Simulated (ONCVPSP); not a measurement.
# PBE ONCV dataset for Br, scalar-relativistic all-electron reference.

- Element: bromine
- Generator: ONCVPSP 4.0.1
- Type: optimised norm-conserving Vanderbilt (ONCV)
- Functional: PBE
- Relativity: scalar-relativistic
- Frozen core: [Ar]
- Valence charge: 17
- Reference configuration: 3d10 4s2 4p3 (charge +2)
- Partial waves: 4s: rc 1.30 bohr, ncon 4, nbas 8, qcut 4.7 1/bohr, 1 projector; 4p: rc 1.40 bohr, ncon 4, nbas 8, qcut 6 1/bohr, 1 projector; 3d: rc 0.60 bohr, ncon 4, nbas 8, qcut 22.2 1/bohr, 3 projectors, debl 0.7 Ha
- Local potential: polynomial inside 0.55 bohr (lpopt 4, dvloc0 -1 Ha)
- Core correction: Teter function, parameters optimised by the program

In the d channel the program set the typed energies aside and used -3.336, 0.250, 0.950 Ha.

All-electron outer shells of the reference configuration (PBE, scalar-relativistic, ld1.x):

| shell | level (eV) | outermost node (bohr) | outermost maximum (bohr) |
| --- | --- | --- | --- |
| 3s | -262.20 | 0.23 | 0.48 |
| 3p | -197.61 | 0.21 | 0.48 |
| 3d | -90.79 | – | 0.43 |
| 4s | -41.84 | 0.67 | 1.39 |
| 4p | -28.23 | 0.70 | 1.58 |

What the tests gave:

```
Cutoffs needed             : 227 Ha and 412 Ha (the cutoffs (Ha) at which the residual kinetic energy of the hardest occupied pseudo-wave falls to 1 and 0.1 mHa per electron)
Ghost test                 : ghosts flagged at negative energy: s at -435.9 eV, p at -103.9 eV; GHOST(+) flags only above 600 eV; a true bound ghost makes a file unfit for plane-wave use
Largest excitation error   : +6.2 meV (all-electron minus pseudo) for 3d10 4s2 4p5, out of 4 test configurations
rms error of d²Exc/dni dnj : 8.40 mHa without and 0.44 mHa with the model core
```

Generation and tests took about 11 s on one core of a shared server CPU.
